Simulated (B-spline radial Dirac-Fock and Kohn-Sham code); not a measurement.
## K-line shifts caused by a second vacancy in Md⁺

System: the Md⁺ ion in the configuration [Rn] 5f12 7s2 (not the ground configuration).

Input file task.json (cfg lists n, l and occupation; rrms is the nuclear radius in fm):

```json
{"items": [{
  "Z": 101,
  "q": 1,
  "cfg": [[1, 0, 2], [2, 0, 2], [2, 1, 6], [3, 0, 2], [3, 1, 6], [3, 2, 10], [4, 0, 2], [4, 1, 6], [4, 2, 10], [4, 3, 14], [5, 0, 2], [5, 1, 6], [5, 2, 10], [5, 3, 12], [6, 0, 2], [6, 1, 6], [7, 0, 2]],
  "A": 258,
  "rrms": 5.8921,
  "do": ["binding", "quiet", "double"]
}]}
```

Launch: `python xray_run.py task.json out`

Level of theory: Dirac-Fock energy differences between relaxed states, corrected for Breit and QED terms; a radial atomic solver. Each two-hole energy is an average over J within one jj subconfiguration, not an observable level; in light atoms, where LS coupling holds, the j-resolved values are not observed lines, and for a K spectator the Kα1 hypersatellite is nearly forbidden. Correlation and solid-state effects are left out.

Lines without a spectator: Kα2 (K-L2) 118083.4 eV, Kα1 (K-L3) 124165.9 eV, Kβ3 (K-M2) 138512.1 eV, Kβ1 (K-M3) 139958.5 eV. Shifts in eV with one spectator hole (a dash: not computed, or left out as unreliable):

| spectator hole | Kα2 | Kα1 | Kβ3 | Kβ1 |
| --- | --- | --- | --- | --- |
| K (1s) | +1671.9 | +1937.0 | +2210.0 | +2274.5 |
| L2 (2p1/2) | +251.0 | +382.2 | – | +623.6 |
| L3 (2p3/2) | +117.1 | +155.1 | +341.4 | – |
| M2 (3p1/2) | – | +68.4 | +108.5 | +131.3 |
| M3 (3p3/2) | +21.09 | – | +66.8 | +72.5 |
| M4 (3d3/2) | +5.34 | +4.26 | – | – |
| M5 (3d5/2) | -1.20 | +5.58 | – | – |
